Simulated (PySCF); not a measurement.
Isomers of C2H7NSSi2.

All values: PBE0/pcSseg-1 (PySCF) at GFN2-xTB geometries, gas phase, one conformer each.

Question: Rank by the lowest IAO charge on any atom, highest value first.
A. `[N:1]#[C:2][CH2:3][S:4][SiH2:5][SiH3:6]` with C2–C3–S4–Si5 -51°, C3–S4–Si5–Si6 -45°
B. `[N:1]#[C:2][SiH2:3][CH2:4][S:5][SiH3:6]` with C2–Si3–C4–S5 180°, Si3–C4–S5–Si6 180°
C. `[CH3:1][Si@@:2]([SiH3:3])([SH:4])[C:5]#[N:6]` with C1–Si2–S4–H 166°
D. `[CH:1]#[C:2][SiH2:3][S:4][SiH2:5][NH2:6]` with C2–Si3–S4–Si5 -60°, Si3–S4–Si5–N6 -176°, S4–Si5–N6–H -172° and -28°

Answer: A (-0.373 e), B (-0.618 e), C (-0.698 e), D (-0.845 e).

Question: Rank by the highest Hirshfeld charge on any atom, lowest value first.
A. `[N:1]#[C:2][CH2:3][S:4][SiH2:5][SiH3:6]` with C2–C3–S4–Si5 -51°, C3–S4–Si5–Si6 -45°
B. `[N:1]#[C:2][SiH2:3][CH2:4][S:5][SiH3:6]` with C2–Si3–C4–S5 180°, Si3–C4–S5–Si6 180°
C. `[CH3:1][Si@@:2]([SiH3:3])([SH:4])[C:5]#[N:6]` with C1–Si2–S4–H 166°
D. `[CH:1]#[C:2][SiH2:3][S:4][SiH2:5][NH2:6]` with C2–Si3–S4–Si5 -60°, Si3–S4–Si5–N6 -176°, S4–Si5–N6–H -172° and -28°

Answer: A (+0.227 e), C (+0.321 e), D (+0.349 e), B (+0.393 e).

All values together:

```csv
SMILES,μ (D),HOMO (eV),LUMO (eV),lowest IAO charge (e),highest IAO charge (e),lowest Hirshfeld charge (e),highest Hirshfeld charge (e)
N#CCS[SiH2][SiH3],2.76,-7.36,-0.86,-0.373 (C),+0.386 (Si),-0.208 (N),+0.227 (Si)
C#C[SiH2]S[SiH2]N,2.07,-7.28,-0.52,-0.845 (N),+0.857 (Si),-0.318 (N),+0.349 (Si)
N#C[SiH2]CS[SiH3],3.23,-7.28,-0.79,-0.618 (C),+0.783 (Si),-0.198 (N),+0.393 (Si)
C[Si@@]([SiH3])(S)C#N,3.50,-7.69,-1.10,-0.698 (C),+0.695 (Si),-0.202 (C/N),+0.321 (Si)
```

Conformers: `[N:1]#[C:2][CH2:3][S:4][SiH2:5][SiH3:6]` with C2–C3–S4–Si5 -51°, C3–S4–Si5–Si6 -45°; `[CH:1]#[C:2][SiH2:3][S:4][SiH2:5][NH2:6]` with C2–Si3–S4–Si5 -60°, Si3–S4–Si5–N6 -176°, S4–Si5–N6–H -172° and -28°; `[N:1]#[C:2][SiH2:3][CH2:4][S:5][SiH3:6]` with C2–Si3–C4–S5 180°, Si3–C4–S5–Si6 180°; `[CH3:1][Si@@:2]([SiH3:3])([SH:4])[C:5]#[N:6]` with C1–Si2–S4–H 166°.

Timing: 4 timed runs behind this (PBE0/pcSseg-1 NMR shielding; inputs of 13 atoms) took 21 to 60 s of wall time each, on one thread of various Arm Neoverse and Intel Xeon processors. The hosts were shared with other jobs, which can slow a run.
